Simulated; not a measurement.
Xe II, 53 electrons, occupied as [Kr] 4d10 5s2 5p(up 2.5, down 2.5) (fractional occupations, a model configuration).

Calculated with a radial shooting solver on a logarithmic mesh with Libxc functionals: scalar-relativistic Kohn-Sham, PBE, spin-polarised, spherical densities, finite nucleus; Fermi nuclear charge, rms radius 4.7859 fm.

Energy parts (Ry):
part                        energy
total                 -14893.15326
kinetic                15660.69652
electron-nucleus      -36007.77233
Hartree                 5826.43786
exchange-correlation    -372.51531

Orbitals (lengths in bohr, moments of r in powers of bohr; <r^-3> diverges for s and p1/2):
orbital,occ.,eigenvalue (Ry),<r>,<r^2>,<1/r>,<r^-3>
1s,2,-2526.929,0.02666,0.0009638,58.10,-
2s,2,-393.9033,0.1146,0.01549,13.33,-
2p,6,-353.5353,0.1003,0.01228,12.73,6169
3s,2,-81.16098,0.3064,0.1073,4.792,-
3p,6,-68.12176,0.3044,0.1074,4.552,1191
3d,10,-48.78368,0.2809,0.09327,4.311,164.0
4s,2,-15.25176,0.7167,0.5799,1.951,-
4p,6,-11.12259,0.7647,0.6658,1.791,237.9
4d,10,-5.10225,0.8760,0.8957,1.513,25.31
5s,2,-2.13704,1.825,3.754,0.7164,-
5p,5,-1.25010,2.188,5.454,0.5901,26.65

The highest occupied level is 5p at -17.008 eV. Summed over all electrons, <r^2> = 50.79 bohr^2, which gives a Langevin (diamagnetic) susceptibility term of -40.2 x 10^-6 cm^3/mol. The density falls to 0.001 e/bohr^3 at r = 4.12 bohr. The electron density at the nucleus is 2.806e+05 e/bohr^3 (large components only).

Run time: the calculation behind this needed 0.21 s (wall time) on one thread (processor not recorded).
